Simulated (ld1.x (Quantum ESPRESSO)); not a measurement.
## Cutoff test, polonium, TM

* Element: Po
* Generator: ld1.x (Quantum ESPRESSO) 7.5
* Type: norm-conserving Troullier–Martins (Kleinman–Bylander form)
* Functional: PBE
* Relativity: scalar-relativistic
* Frozen core: [Xe] 4f14
* Valence charge: 16
* Reference configuration: 5d10 6s2 6p3.5 (charge +0.5)
* Partial waves: 6s (bound): rc 1.80 bohr; 6p (bound): rc 1.80 bohr; 5d (bound): rc 1.30 bohr
* Local potential: all-electron potential smoothed inside 1.20 bohr (lloc = -2)
* Core correction: a·sin(br)/r model core, default radius (core density twice the valence density)

The pseudo-atom Hamiltonian at the reference potential is diagonalised in spherical Bessel functions j_l(qr) that vanish at 20 bohr, with q² up to the cutoff. All-electron valence levels (Ry): 6s -1.5296, 6p -0.6742, 5d -2.7438.

**Question.** How do the lowest levels (Ry) of each channel move with the cutoff, and are there ghosts?

**Answer.**

| cutoff (Ry) | s #1 | s #2 | s #3 | p #1 | p #2 | p #3 | d #1 | d #2 | f #1 | f #2 | Σ f·Δε (mRy) |
| --- | --- | --- | --- | --- | --- | --- | --- | --- | --- | --- | --- |
| 8 | -1.5759 | -1.0659 | -0.1746 | -0.6524 | -0.0844 | 0.0253 | -0.6521 | -0.0350 | 0.0317 | 0.1327 | 21085.7 |
| 18 | -6.1121 | -1.5164 | -0.2048 | -0.6832 | -0.0864 | 0.0239 | -1.8617 | -0.0602 | 0.0317 | 0.1321 | 8879.6 |
| 35 | -7.9579 | -1.5289 | -0.2050 | -1.6247 | -0.6730 | -0.0864 | -2.6435 | -0.0748 | 0.0316 | 0.1319 | 1008.5 |
| 55 | -8.0251 | -1.5294 | -0.2051 | -1.7669 | -0.6737 | -0.0865 | -2.7419 | -0.0773 | 0.0316 | 0.1318 | 21.1 |
| 90 | -8.0286 | -1.5296 | -0.2051 | -1.7671 | -0.6741 | -0.0865 | -2.7434 | -0.0773 | 0.0316 | 0.1318 | 4.8 |
| 140 | -8.0288 | -1.5296 | -0.2051 | -1.7678 | -0.6742 | -0.0865 | -2.7438 | -0.0773 | 0.0316 | 0.1318 | 0.1 |
| 400 | -8.0288 | -1.5296 | -0.2051 | -1.7679 | -0.6742 | -0.0865 | -2.7438 | -0.0773 | 0.0316 | 0.1318 | 0.0 |

Result: ghost states, extra bound levels that the all-electron valence spectrum of the same l lacks: s at -109.2 eV, p at -24.1 eV (a true bound ghost makes a file unfit for plane-wave use); 10 mRy is reached at 90 Ry and 1 mRy at 110 Ry.

Its largest configuration-test error is -361 meV.

The run behind this needed 1.4 s on one thread (processor not recorded).
